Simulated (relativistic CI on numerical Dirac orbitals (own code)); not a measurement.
**Line list: Electric-dipole lines, Cn40+**

These numbers are calculated, not measured: Dirac-Coulomb-Breit CI, orbitals from a KLI potential per configuration, model QED (radiative potential, 1s self-energy scaled to tabulated hydrogen-like ionisation energies up to Z = 110 and extrapolated), unscaled Slater integrals (own radial code, finite nucleus).

CI space (outside the closed core [Kr] 4d10 4f14): 5s²5p⁶5d⁴, 5s²5p⁶5d³5f, 5s²5p⁵5d⁵, 5s²5p⁶5d³5g, 5s²5p⁶5d³6s, 5s5p⁶5d⁵, 5s²5p⁶5d²5f6s, 5s²5p⁶5d³6p, 5s5p⁶5d⁴5f, 5s²5p⁶5d²6s6p, 5s²5p⁶5d²6s², 5s²5p⁶5d5f6s², 5s²5p⁶5d5g6s², 5s²5p⁶5d6s²6p, 5p⁶5d⁶, 5p⁵5d⁷. Double excitations out of closed p, d and f shells are left out; levels of such configurations are missing from the list, as are those of other unlisted configurations, and high levels can miss mixing partners.

```csv
λ vac (nm),Lower,Upper,A (s⁻¹),gf,Branching (%)
4.4526,5s²5p⁶5d⁴ ⁵D1 [2],5s²5p⁶5d³5f ³D°2 [195],9.14e+11,1.36e+00,19.2
4.5021,5s²5p⁶5d⁴ ³P0 [1],5s²5p⁶5d³5f ³D°1 [80],7.88e+12,7.18e+00,99.8
4.5105,5s²5p⁶5d⁴ ³F4 [3],5s²5p⁶5d³5f ³H°5 [198],6.23e+12,2.09e+01,96.7
4.5131,5s²5p⁶5d⁴ ⁵D1 [2],5s²5p⁶5d³5f ⁵D°0 [185],7.32e+12,2.23e+00,99.0
4.5246,5s²5p⁶5d⁴ ⁵D1 [2],5s²5p⁶5d³5f ³D°2 [184],2.38e+12,3.65e+00,49.7
4.5272,5s²5p⁶5d⁴ ⁵D2 [4],5s²5p⁶5d³5f ³D°3 [199],1.17e+12,2.51e+00,30.5
4.5375,5s²5p⁶5d⁴ ⁵D2 [4],5s²5p⁶5d³5f ³P°1 [196],2.42e+12,2.24e+00,58.4
4.5390,5s²5p⁶5d⁴ ⁵D1 [2],5s²5p⁶5d³5f ⁵P°1 [182],5.35e+12,4.96e+00,89.3
4.5432,5s²5p⁶5d⁴ ⁵D2 [4],5s²5p⁶5d³5f ³D°2 [195],2.03e+12,3.15e+00,42.7
4.5513,5s²5p⁶5d⁴ ³F3 [5],5s²5p⁶5d³5f ³G°3 [197],1.31e+12,2.86e+00,35.4
4.5618,5s²5p⁶5d⁴ ⁵D1 [2],5s²5p⁶5d³5f ⁵F°2 [176],8.34e+11,1.30e+00,36.8
4.5642,5s²5p⁶5d⁴ ³F4 [3],5s²5p⁶5d³5f ³H°4 [189],5.66e+12,1.59e+01,91.9
4.5706,5s²5p⁶5d⁴ ⁵D2 [4],5s²5p⁶5d³5f ³D°1 [192],2.76e+12,2.59e+00,78.8
4.5927,5s²5p⁶5d⁴ ³F3 [5],5s²5p⁶5d³5f ³G°4 [190],1.10e+12,3.14e+00,37.6
4.6218,5s²5p⁶5d⁴ ⁵D2 [4],5s²5p⁶5d³5f ³G°3 [183],7.25e+11,1.63e+00,34.1
4.6357,5s²5p⁶5d⁴ ³F3 [5],5s²5p⁶5d³5f ³D°2 [184],1.63e+12,2.63e+00,34.1
4.6748,5s²5p⁶5d⁴ ⁵D2 [4],5s²5p⁶5d³5f ⁵D°3 [174],9.15e+11,2.10e+00,33.2
4.8447,5s²5p⁶5d⁴ ⁵D1 [2],5s²5p⁶5d³5f ³P°2 [129],8.94e+11,1.57e+00,48.8
4.8822,5s²5p⁶5d⁴ ³F4 [3],5s²5p⁶5d³5f ³D°3 [136],6.72e+11,1.68e+00,73.3
5.3099,5s²5p⁶5d⁴ ³H5 [10],5s²5p⁶5d³5f ³G°4 [190],5.87e+11,2.23e+00,20.0
5.3277,5s²5p⁶5d⁴ ³H5 [10],5s²5p⁶5d³5f ³G°5 [188],8.88e+11,4.16e+00,32.8
5.3583,5s²5p⁶5d⁴ ¹I6 [11],5s²5p⁶5d³5f ³G°5 [188],1.25e+12,5.94e+00,46.3
5.4344,5s²5p⁶5d⁴ ¹I6 [11],5s²5p⁶5d³5f ³H°6 [179],5.20e+11,2.99e+00,66.6
5.4419,5s²5p⁶5d⁴ ³H4 [8],5s²5p⁶5d³5f ³I°5 [168],4.06e+11,1.98e+00,46.9
5.4913,5s²5p⁶5d⁴ ¹I6 [11],5s²5p⁶5d³5f ³K°7 [172],6.27e+11,4.25e+00,99.9
5.5020,5s²5p⁶5d⁴ ³F4 [17],5s²5p⁶5d³5f ³F°4 [194],8.84e+11,3.61e+00,55.7
5.5250,5s²5p⁶5d⁴ ³F3 [5],5s²5p⁶5d³5f ³G°4 [78],4.13e+11,1.70e+00,65.1
5.5813,5s²5p⁶5d⁴ ³F4 [3],5s²5p⁶5d³5f ³H°5 [75],4.59e+11,2.36e+00,99.2
5.5892,5s²5p⁶5d⁴ ³F4 [3],5s²5p⁵5d⁵ ¹F°3 [73],6.34e+11,2.08e+00,84.2
5.6610,5s²5p⁶5d⁴ ³F4 [3],5s²5p⁵5d⁵ ³H°4 [68],4.46e+11,1.93e+00,77.8
```

Terms are leading LS components. Brackets give the number of a level in order of energy, since labels repeat. The list gives strong lines, with weight on those to low levels, without lines whose two gauges differ by over a factor of 2.5, among the lowest 200 of 2053 levels, so that lines to higher ones, which can be the strongest, are missing. Levels whose partners in the same complex of configurations lie outside the list can be far off, and so can their lines. Rates are taken at the computed energies, electric ones in the length gauge.

At this charge energies of transitions that change n are usually good to better than 1 %, and those within a shell (Δn = 0) to a few per cent. Terms inside the open d or f shell come out 10 to 20 % too wide with unscaled integrals.

LS names give the leading component of a level, which can be under half, so a name can repeat, a term be missing and a line seem to break the LS rules.

Time and hardware: the calculation behind this took 2.1 s of wall time on one thread of Intel Xeon Platinum 8488C (Sapphire Rapids). The host was shared, so the time is rough.
